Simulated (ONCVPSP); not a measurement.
Pseudopotential generation for radium (Ra): ONCV, PBE, scalar-relativistic.

```json
{
 "Element": "Ra (Z = 88)",
 "Generator": "ONCVPSP 4.0.1",
 "Type": "optimised norm-conserving Vanderbilt (ONCV)",
 "Functional": "PBE",
 "Relativity": "scalar-relativistic",
 "Frozen core": "[Xe] 4f14 5d10 6s2",
 "Valence charge": "8",
 "Reference configuration": "6p6 7s1 (charge +1)",
 "Partial waves": "7s: rc 2.90 bohr, ncon 5, nbas 10, qcut 2.5 1/bohr, 2 projectors, debl 0.4 Ha; 6p: rc 2.95 bohr, ncon 3, nbas 7, qcut 5 1/bohr, 2 projectors, debl 2.8 Ha; d scattering state at 0.47 Ha: rc 2.30 bohr, ncon 3, nbas 6, qcut 4.4 1/bohr, 1 projector",
 "Local potential": "polynomial inside 2.30 bohr (lpopt 5, dvloc0 0 Ha)",
 "Core correction": "Teter function, parameters optimised by the program"
}
```

All-electron outer shells of the reference configuration (PBE, scalar-relativistic, ld1.x):

```csv
shell,level (eV),outermost node (bohr),outermost maximum (bohr)
6p,-22.20,0.98,1.84
7s,-7.71,1.98,3.80
```

Problem. Is a potential produced?

Solution. No. ONCVPSP 4.0.1 stopped with "optimize: ERROR ps0norm > uunorm, code will stop": the continuity conditions at rc already need more norm inside rc than the all-electron wave has, so norm conservation cannot be met. It happened in the s channel.

Timing: the ONCVPSP run behind this lasted 0.41 s of wall time on one thread (processor not recorded).
